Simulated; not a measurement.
Values are calculated unless marked as measured or tabulated.
Xe+, configuration [Kr] 4d10 5s2 5p4 6p1 (not the ground configuration). Code: a radial shooting solver on a logarithmic mesh with Libxc functionals. Model: scalar-relativistic Kohn-Sham, SOGGA, spin-polarised, spherical densities, finite nucleus; open shells are filled with parallel spins first (spin-orbit coupling, left out, can overturn this in heavy ions); Fermi nuclear charge, rms radius 4.7859 fm.

Unscreened Slater integrals over Kohn-Sham orbitals (cm^-1). They are taken over the spin-up orbitals. Empty in this configuration: 6s.

| integral | value |
|---|---|
| F0(6p,6p) | 35016 |
| F2(6p,6p) | 19627 |
| F0(6p,5p) | 43695 |
| F2(6p,5p) | 10471 |
| G0(6p,5p) | 1986.2 |
| G2(6p,5p) | 2690.7 |
| F0(6p,5s) | 44322 |
| G1(6p,5s) | 3291.2 |
| F0(6p,4d) | 46115 |
| F2(6p,4d) | 4337.5 |
| G1(6p,4d) | 1017.5 |
| G3(6p,4d) | 1010.0 |
| F0(6p,6s) | 37978 |
| G1(6p,6s) | 23932 |
| F0(5p,5p) | 94368 |
| F2(5p,5p) | 51129 |
| F0(5p,5s) | 101190 |
| G1(5p,5s) | 67537 |
| F0(5p,4d) | 117810 |
| F2(5p,4d) | 33121 |
| G1(5p,4d) | 10117 |
| G3(5p,4d) | 9511.9 |
| F0(5p,6s) | 52295 |
| G1(5p,6s) | 4379.5 |
| F0(5s,5s) | 110270 |
| F0(5s,4d) | 134600 |
| G2(5s,4d) | 16180 |
| F0(5s,6s) | 53245 |
| G0(5s,6s) | 2424.2 |
| F0(4d,4d) | 225930 |
| F2(4d,4d) | 114510 |
| F4(4d,4d) | 76117 |
| F0(4d,6s) | 56095 |
| G2(4d,6s) | 1701.1 |
| F0(6s,6s) | 42480 |

Derived for the open shells (J is the average intra-shell exchange parameter used in DFT+U). 5p: J = F2/5 = 10230 cm^-1. 6p: J = F2/5 = 3925 cm^-1.

Cost: the calculation behind this took 0.22 s of wall time on one thread (processor not recorded).
